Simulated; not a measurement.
Several starts with the same atoms were relaxed. WF2Cl4. Multiplicity 1 throughout.

Calculation: PBE0/def2-TZVP with def2 ECPs, restricted.

|  | start | first stationary point | final structure | point group | ΔE (kcal/mol) |
|---|---|---|---|---|---|
| A | trigonal prismatic | first-order saddle (Cs; trigonal prismatic; against the end: sorted bond angles differing by up to 44°) | same bonds, octahedral, trans Cl/Cl, Cl/F, Cl/F; against E: sorted bond angles differing by up to 93° | C2v | 1.3 |
| B | trigonal prismatic | first-order saddle (Cs; trigonal prismatic; against the end: sorted bond angles differing by up to 44°) | same bonds, octahedral, trans Cl/Cl, Cl/F, Cl/F; against E: sorted bond angles differing by up to 93° | C2v | 1.3 |
| C | pentagonal pyramidal, Cl at the apex | minimum | same bonds, octahedral, trans Cl/Cl, Cl/F, Cl/F; against E: sorted bond angles differing by up to 93° | C2v | 1.3 |
| D | pentagonal pyramidal, F at the apex | first-order saddle (C2v; trigonal prismatic; against the end: sorted bond angles differing by up to 44°) | same bonds, octahedral, trans Cl/Cl, Cl/F, Cl/F; against E: sorted bond angles differing by up to 93° | C2v | 1.3 |
| E | octahedral, trans Cl/Cl, Cl/Cl, F/F | minimum | same bonds, octahedral, trans Cl/Cl, Cl/Cl, F/F | D4h | 0.0 |
| F | octahedral, trans Cl/Cl, Cl/F, Cl/F | minimum | same bonds, octahedral, trans Cl/Cl, Cl/F, Cl/F; against E: sorted bond angles differing by up to 93° | C2v | 1.3 |

A symmetric start tends to keep its symmetry and may stop on a saddle point; such points were followed down their imaginary modes. ΔE is the electronic energy of the final structure above the lowest one found. Bonds are judged by distance (1.2 times the sum of covalent radii, 1.32 for bridging hydrogen, 1.5 where pieces are held stiffly; atoms across a flat four-ring of two O, N, S or halogen bridges, and doubly bridged s-block atoms, are not joined). These are local relaxations, not a global search.
Spin–orbit coupling is left out, which matters for heavy atoms.
